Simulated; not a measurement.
`[CH3][Sn]([F])([F])[F]` + HBr → `[CH3][Sn]([F])([F])[Br]` + H–F at 298.15 K and 1 bar (ligand exchange at the Sn–F bond).

Program: an electronic-structure code. Geometries: PBE0-D4/def2-TZVP. ΔE: electronic, gas phase. CBS: MP2 limit from def2 TZ/QZ plus the TZ coupled-cluster correction, frozen cores. This one scheme is used for every species. Elements past krypton have def2 core potentials. For Br, Sn outer-core shells are correlated without core-valence functions, which leaves a few kJ/mol of doubt a bond. Scalar relativity is left out up to krypton.

| species | CCSD(T)/CBS energy (Eh) | H − E (kJ/mol) | S (J/(mol·K)) |
| --- | --- | --- | --- |
| `[CH3][Sn]([F])([F])[F]` | -553.37465 | 133.4 | 367.5 |
| HBr | -2573.91920 | 24.6 | 198.6 |
| `[CH3][Sn]([F])([F])[Br]` | -3026.91793 | 131.5 | 396.0 |
| H–F | -100.39570 | 33.5 | 173.6 |

H − E and S are ideal-gas, rigid-rotor, harmonic terms from PBE0-D4/def2-TZVP. 1 Eh = 2625.50 kJ/mol, R = 8.31446 J/(mol·K).

Q: By hand: ΔE, ΔH, ΔS and ΔG.

A: ΔE = (-3026.91793) + (-100.39570) − (-553.37465) − (-2573.91920) = -0.01978 Eh = -51.9 kJ/mol. Δ(H − E) = 131.5 + 33.5 − 133.4 − 24.6 = 7.0, so ΔH = -44.9 kJ/mol. ΔS = 396.0 + 173.6 − 367.5 − 198.6 = 3.5 J/(mol·K). ΔG = -44.9 − 298.15 × (3.5)/1000 = -45.9 kJ/mol.

Q: By hand: the equilibrium constant, and the temperature at which ΔG would vanish if ΔH and ΔS stayed fixed.

A: log₁₀ K = −ΔG/(RT ln 10) = 8.0. ΔH and −TΔS have one sign here, so there is no such temperature.

The number of gas molecules stays the same, so ΔS is small and ΔH decides. A doubt of 5 kJ/mol in ΔE shifts log₁₀ K by 0.9 here. Modes under 60 cm⁻¹, often nearly free rotors, make the harmonic entropy too high. These are equilibria of isolated gas molecules and say nothing of rates. Largest T1 diagnostic: 0.014 (customary marks: 0.02 for closed shells, 0.045 for open ones).

ΔS is within the doubt of such terms, so its sign, and with it that verdict, could turn.

Wall times of runs on species here (2 to 8 atoms): PBE0-D4/def2-TZVP relaxation (4 runs), 0.76 to 25 s each; PBE0-D4/def2-TZVP vibrational analysis (4 runs), 1.2 s to 2.6 min each. They ran on 2 to 4 threads of AMD EPYC 7R13 or Arm Neoverse V2 (where recorded). Some hosts were shared, and the program was a development build.
